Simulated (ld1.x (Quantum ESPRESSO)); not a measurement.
Logarithmic derivatives: U, ultrasoft

ld1.x (Quantum ESPRESSO) 7.5 input, shortened:

```
&input
   title='U', zed=92., rel=1, dft='PBESOL', iswitch=3,
   config='[Rn] 5f3 6d1 7s1.75 7p0'
 /
 &inputp
   pseudotype=3, tm=.true., lloc=-1, rcloc=3.85,
   nlcc=.true., rcore=1.30,
   which_augfun='PSQ', rmatch_augfun=1.20
 /
8
6S  1  0   2.00   0.00  2.15  2.35  0.0
7S  2  0   1.75   0.00  2.15  2.35  0.0
6P  2  1   6.00   0.00  2.40  2.80  0.0
7P  3  1   0.00   0.00  2.40  2.80  0.0
6D  3  2   1.00   0.00  3.35  4.05  0.0
6D  3  2   0.00   2.40  3.35  4.05  0.0
5F  4  3   3.00   0.00  1.10  1.50  0.0
5F  4  3   0.00   2.55  1.10  1.50  0.0
 &test
   configts(1)='5f3 6s2 6p6 6d1 7s1.75 7p0'
 /
```

The phase is arctan(r·u′/u) with u = r·R(r), unwrapped; energies in Ry, scanned from -6 to 5 Ry. A pole is an energy at which the radial function vanishes at the test radius. The pseudo phase is shifted by a multiple of π to meet the all-electron one at the reference energy, and phase errors are pseudo minus all-electron; the curves can meet again beyond the range given. Levels narrower than the energy grid can be missing from the lists of poles.

```
channel  radius (bohr)  reference energy (Ry)  poles, all-electron      poles, pseudo  unbroken range about the reference energy with phases within 0.05 rad  phase error 1 Ry above the reference energy (rad)
      s           4.41                  -0.40    -3.63, 0.12, 3.26  -3.63, 0.12, 3.17                                                              below 1.4                                             -0.000
      p           4.41                  -0.15    -1.80, 0.91, 4.38  -1.80, 0.91, 4.38                                                              below 2.3                                             +0.000
      d           4.41                  -0.27          -0.07, 2.27        -0.07, 2.26                                                              below 0.6                                             -0.111
      f           4.41                  -0.35    -0.34, 1.55, 4.39  -0.34, 1.56, 4.48                                                              below 0.6                                             +0.052
```

Phases in the p channel:

```
E (Ry)  all-electron  pseudo
 -6.00         1.475   1.475
 -5.48         1.470   1.470
 -4.96         1.464   1.464
 -4.44         1.458   1.458
 -3.92         1.449   1.449
 -3.40         1.439   1.439
 -2.88         1.425   1.425
 -2.36         1.404   1.404
 -1.84         1.169   1.169
 -1.32        -1.794  -1.794
 -0.80        -1.896  -1.896
 -0.28        -2.345  -2.345
  0.24        -4.357  -4.356
  0.76        -4.673  -4.673
  1.28        -4.789  -4.788
  1.80        -4.921  -4.917
  2.32        -5.523  -5.476
  2.84        -7.507  -7.491
  3.36        -7.735  -7.732
  3.88        -7.810  -7.809
  4.40        -7.855  -7.856
  4.92        -7.894  -7.898
```

The run behind this needed 3.2 s on one thread (processor not recorded).
